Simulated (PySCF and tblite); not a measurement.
The numbers below are computed, except where a source is named.
System: C3H8AsBF2, numbered as in [BH2:1][AsH:2][CH2:3][CH2:4][CH:5]([F:6])[F:7].

Motion: pyramidal inversion at As2. GFN2-xTB gives an electronic barrier of 14.6 kcal/mol and a reaction energy of -0.5 kcal/mol.

Spin–orbit effects of heavy atoms on shieldings are missing.

(1) What does PBE0/pcSseg-1 + D3(BJ) give on GFN2-xTB geometries?

Programs: tblite and PySCF.

Answers

(1) A barrier of 5.5 kcal/mol, 9.0 below the tight-binding barrier (from unrounded values), a reaction energy of -0.5 kcal/mol and, with GFN2-xTB thermal terms, ΔG‡(298 K) = 5.7 kcal/mol and k = 3.9×10⁸ s⁻¹ (1 equivalent path).

Run time: the run behind this (15 atoms in its input) needed 74 s of wall time on one thread of Arm Neoverse V2, with a peak memory of 0.98 GiB. The host was shared, so the time is rough.
